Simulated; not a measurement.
Consider the formal exchange of groups at the In–Br bond: `C[O][InH][Br]` + `N#C/C=C/F` → `C[O][InH][C]#N` + `F/C=C/Br`.

Isolated molecules relaxed with PBE0-D4/def2-TZVP; ΔE leaves out vibrations. CCSD(T)/CBS is the MP2 limit (def2-TZVPP, def2-QZVPP) plus CCSD(T) − MP2 in def2-TZVPP, frozen cores. Double bonds are as drawn, so ΔE can hold a change between cis and trans. DFT in def2-TZVPP. B3LYP here is the variant with VWN-RPA as its local correlation; programs differ in this. Elements past krypton have def2 core potentials. For Br, In outer-core shells are correlated without core-valence functions, which leaves a few kJ/mol of doubt a bond. Scalar relativity is left out up to krypton. One conformer a species, not always the lowest.

(1) Is it downhill or uphill in electronic energy at CCSD(T)/CBS, and by how much? (Best estimate.)

(2) What do these levels give: r2SCAN-D4, PBE0-D4, BLYP, B3LYP, BHLYP, MP2/def2-TZVPP? (Estimate.)

Largest T1 diagnostic among the species: 0.017.

Answers

(1) Computed: Uphill: ΔE = +37.6 kcal/mol.

(2) The calculation gave: r2SCAN-D4 41.3, PBE0-D4 40.6, BLYP 39.1, B3LYP 40.0, BHLYP 41.0, MP2/def2-TZVPP 36.6 kcal/mol.

Leaving LDA and LC-ωPBE aside and taking each functional with its dispersion term where it has one, the values, not all of them listed here, spread over 4.2 kcal/mol, from ωB97M-V to r2SCAN0-D4. LDA lies +1.9 kcal/mol from PBE without D4. From BLYP to BHLYP (50 % exact exchange), in def2-TZVPP and without D4, ΔE moves by +1.9 kcal/mol.

Wall-clock times of runs on species here (6 to 9 atoms): LC-wPBE/def2-TZVPP single point (4 runs), 0.85 to 2.6 s each; r2SCAN-D4/def2-TZVPP single point (4 runs), 1.3 to 5.5 s each; MP2/def2-QZVPP single point (4 runs), 5.5 to 23 s each; PBE0-D4/def2-TZVP vibrational analysis (4 runs), 30 s to 2.2 min each. They ran on 2 to 4 threads of various AMD EPYC and Arm Neoverse processors (where recorded). Some hosts were shared, so the times are rough. The program was a development build.
